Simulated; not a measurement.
Ideal-gas functions of CH3FOSSi (`O[Si]1(F)CS1`) at 400 K and 1 bar, from a frequency run at PBE0-D4/def2-TZVP.

Molar mass 110.18 g/mol, point group C1 (symmetry number 1), electronic degeneracy 1, moments of inertia 98.663, 197.511, 224.053 u Å². Harmonic wavenumbers (cm⁻¹, unscaled): 171, 234, 269, 313, 331, 500, 572, 741, 745, 823, 939, 964, 1006, 1048, 1421, 3127, 3209, 3920.

Use S(trans) = R[1.5 ln M + 2.5 ln T − 1.1517]; rotational temperatures θ = 24.2544 K / I; S(rot) = R[ln(√π/σ · √(T³/θAθBθC)) + 1.5]; for each mode x = 1.438777 ν̃/T, S = R[x/(eˣ − 1) − ln(1 − e⁻ˣ)] and H = RT x/(eˣ − 1); 1 cm⁻¹ = 0.0119627 kJ/mol; R = 8.31446 J/(mol·K).

**Question.** By hand: the entropy, in J/(mol·K).

**Answer.** Translation 173.6. Rotation: θ = 0.2458, 0.1228, 0.1083 K, giving 115.7. Vibration, mode by mode: 12.49, 9.99, 8.91, 7.75, 7.34, 4.47, 3.64, 2.26, 2.23, 1.79, 1.28, 1.19, 1.06, 0.93, 0.31, 0.00, 0.00, 0.00, in all 65.6. Electronic 0.0. Sum 354.9 J/(mol·K).

**Question.** By hand: H − E and G − E in kJ/mol, counted from the electronic energy.

**Answer.** Zero-point energy ½ × 20333 × 0.0119627 = 121.6; thermal vibration 15.6; translation, rotation and pV give 4 RT = 13.3. H − E = 150.5 kJ/mol, and G − E = 150.5 − 400 × 354.9/1000 = 8.5 kJ/mol.

Vibration gives 18 % of the entropy. The sum counts one conformer and one mirror image; others add a mixing term.

Wall times of runs on this molecule (8 atoms): PBE0-D4/def2-TZVP relaxation, 43 s; PBE0-D4/def2-TZVP vibrational analysis, 2.7 min. They ran on 2 threads of Arm Neoverse V2. The hosts were shared, so the times are rough. The program was a development build.
